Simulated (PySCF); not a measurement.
**`InChI=1S/C2H6Te2/c1-3-4-2/h1-2H3`: shieldings with and without spin–orbit coupling**

Bonds (- single, = double, # triple, : aromatic): C1-Te2 2.164 Å, Te2-Te3 2.699 Å, Te3-C4 2.163 Å. C1 carries H5, H6, H7; C4 carries H8, H9, H10.

Method: GIAO shieldings at PBE/pcSseg-1 (x2c-TZVPall-2c with s functions decontracted on Te), no solvent, Gaussian nuclear model, structure from PBE0-D3(BJ)/def2-SVP; PySCF 2.14 with density-fitted X2C routines.

Equivalent atoms are averaged.

Isotropic shieldings, SFX2C-1e:
| atoms | σ (ppm) |
| --- | --- |
| Te2/Te3 | 2383 |
| C1/C4 | 169.3 |
| H5/H6/H7/H8/H9/H10 | 29.53 |

Q: Give the shieldings of the two-component calculation and the changes.

A: 
```json
{"atoms": "Te2/Te3", "place against the nearest atom past Zn": "itself", "spin change": "+1273", "σ, full (ppm)": "3656"}
{"atoms": "C1/C4", "place against the nearest atom past Zn": "bonded", "spin change": "+33.1", "σ, full (ppm)": "202.4"}
{"atoms": "H5/H6/H7/H8/H9/H10", "place against the nearest atom past Zn": "2 bonds away", "spin change": "-1.17", "σ, full (ppm)": "28.36"}
```

Spin change: spin–orbit X2C less spin-free X2C; at a heavy nucleus it also holds the spin-dependent field terms, which shield all compounds of the element alike (a few ppm at F already). Among H and C the largest spin change is at C1/C4 (bonded): shielded by 33.1 ppm, so its chemical shift falls against a spin-free estimate.

Q: How much does spin–orbit coupling lower the total energy, and what happens to the HOMO–LUMO gap?

A: With screened-nuclear spin–orbit coupling the energy falls by 58.7 eV, nearly all of it in the cores of the heavy atoms; the gap stays at 2.83 eV.

Of two timed runs behind this (inputs of 10 atoms), the shorter needed 58 s of wall time and the longer 3 min, on one thread of Arm Neoverse N1. The hosts were shared, so the times are rough.
